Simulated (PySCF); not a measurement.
In(Cl)2(OH)(OH2) (Cl₂H₃InO₂), SMILES O.[Cl][In]([OH])[Cl] (of its parts, which are bonded in the computed structure), neutral, multiplicity 1.

Geometry optimised at PBE0-D3(BJ)/def2-SVP. The def2 effective core potentials stand for the cores of In; spin–orbit coupling is left out. One conformer was computed; it need not be the lowest.

Calculation: PySCF with PBE0-D3(BJ)/def2-SVP.

Frequencies are harmonic and unscaled.

Computed vibrational spectrum:
```json
[
 {"mode": "1", "ν (cm⁻¹)": "76", "IR (km/mol)": "1.7", "Raman (Å⁴/amu)": "1.1", "depolarisation": "0.75", "moving atoms (share of kinetic energy)": "O 57 %, Cl 23 %, H 12 %"},
 {"mode": "2", "ν (cm⁻¹)": "89", "IR (km/mol)": "10.1", "Raman (Å⁴/amu)": "2.2", "depolarisation": "0.74", "moving atoms (share of kinetic energy)": "Cl 76 %, In 15 %"},
 {"mode": "3", "ν (cm⁻¹)": "93", "IR (km/mol)": "4.1", "Raman (Å⁴/amu)": "1.2", "depolarisation": "0.75", "moving atoms (share of kinetic energy)": "Cl 35 %, In 31 %, O 27 %"},
 {"mode": "4", "ν (cm⁻¹)": "116", "IR (km/mol)": "5.4", "Raman (Å⁴/amu)": "2.1", "depolarisation": "0.75", "moving atoms (share of kinetic energy)": "O 55 %, Cl 20 %, In 14 %, H 11 %"},
 {"mode": "5", "ν (cm⁻¹)": "206", "IR (km/mol)": "89.6", "Raman (Å⁴/amu)": "0.4", "depolarisation": "0.25", "moving atoms (share of kinetic energy)": "O 72 %, H 16 %, In 10 %"},
 {"mode": "6", "ν (cm⁻¹)": "240", "IR (km/mol)": "56.0", "Raman (Å⁴/amu)": "1.1", "depolarisation": "0.70", "moving atoms (share of kinetic energy)": "H 87 %, O 11 %"},
 {"mode": "7", "ν (cm⁻¹)": "310", "IR (km/mol)": "16.5", "Raman (Å⁴/amu)": "1.6", "depolarisation": "0.08", "moving atoms (share of kinetic energy)": "O 79 %, H 10 %, In 9 %"},
 {"mode": "8", "ν (cm⁻¹)": "353", "IR (km/mol)": "23.0", "Raman (Å⁴/amu)": "13.8", "depolarisation": "0.12", "moving atoms (share of kinetic energy)": "Cl 86 %, In 9 %"},
 {"mode": "9", "ν (cm⁻¹)": "392", "IR (km/mol)": "62.8", "Raman (Å⁴/amu)": "3.4", "depolarisation": "0.75", "moving atoms (share of kinetic energy)": "Cl 68 %, In 30 %"},
 {"mode": "10", "ν (cm⁻¹)": "404", "IR (km/mol)": "78.2", "Raman (Å⁴/amu)": "2.9", "depolarisation": "0.44", "moving atoms (share of kinetic energy)": "H 88 %, O 9 %"},
 {"mode": "11", "ν (cm⁻¹)": "572", "IR (km/mol)": "137.2", "Raman (Å⁴/amu)": "0.7", "depolarisation": "0.65", "moving atoms (share of kinetic energy)": "H 81 %, O 18 %"},
 {"mode": "12", "ν (cm⁻¹)": "591", "IR (km/mol)": "99.0", "Raman (Å⁴/amu)": "11.4", "depolarisation": "0.15", "moving atoms (share of kinetic energy)": "O 79 %, In 12 %, H 9 %"},
 {"mode": "13", "ν (cm⁻¹)": "772", "IR (km/mol)": "71.1", "Raman (Å⁴/amu)": "0.5", "depolarisation": "0.75", "moving atoms (share of kinetic energy)": "H 89 %, O 11 %"},
 {"mode": "14", "ν (cm⁻¹)": "903", "IR (km/mol)": "263.3", "Raman (Å⁴/amu)": "3.9", "depolarisation": "0.74", "moving atoms (share of kinetic energy)": "H 94 %"},
 {"mode": "15", "ν (cm⁻¹)": "1597", "IR (km/mol)": "77.3", "Raman (Å⁴/amu)": "4.3", "depolarisation": "0.75", "moving atoms (share of kinetic energy)": "H 93 %"},
 {"mode": "16", "ν (cm⁻¹)": "3482", "IR (km/mol)": "225.0", "Raman (Å⁴/amu)": "34.7", "depolarisation": "0.14", "moving atoms (share of kinetic energy)": "H 95 %"},
 {"mode": "17", "ν (cm⁻¹)": "3880", "IR (km/mol)": "138.4", "Raman (Å⁴/amu)": "52.8", "depolarisation": "0.28", "moving atoms (share of kinetic energy)": "H 94 %"},
 {"mode": "18", "ν (cm⁻¹)": "3914", "IR (km/mol)": "73.3", "Raman (Å⁴/amu)": "127.6", "depolarisation": "0.25", "moving atoms (share of kinetic energy)": "H 94 %"}
]
```
